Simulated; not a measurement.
All-electron atom: Rg I in [Rn] 5f14 6d10 7s1 (a chosen configuration; the ground configuration is not known). All-electron calculation, Dirac Kohn-Sham, PBEsol, spin-unpolarised, spherical densities, finite nucleus; Fermi nuclear charge, rms radius 6.05 fm (estimated from 0.836 A^(1/3) + 0.57 fm). Program: a radial shooting solver on a logarithmic mesh with Libxc functionals.

Spin-orbit splittings of the eigenvalues, e(l+1/2) - e(l-1/2), with zeta = 2 splitting/(2l+1) and mean radii in bohr:

shell	occ.	splitting (eV)	zeta (eV)	<r> j=l-1/2	<r> j=l+1/2
2p	6	10290	6862	0.03187	0.04508
3p	6	2482	1655	0.1004	0.1239
3d	10	429.4	171.8	0.1056	0.1121
4p	6	704.2	469.5	0.2285	0.2716
4d	10	114.9	45.97	0.2631	0.2746
4f	14	33.67	9.619	0.2540	0.2594
5p	6	200.1	133.4	0.4698	0.5552
5d	10	28.48	11.39	0.5888	0.6147
5f	14	5.827	1.665	0.7234	0.7413
6p	6	40.01	26.68	1.022	1.266
6d	10	2.733	1.093	1.760	1.941

The calculation behind this took 0.25 s on one thread (processor not recorded).
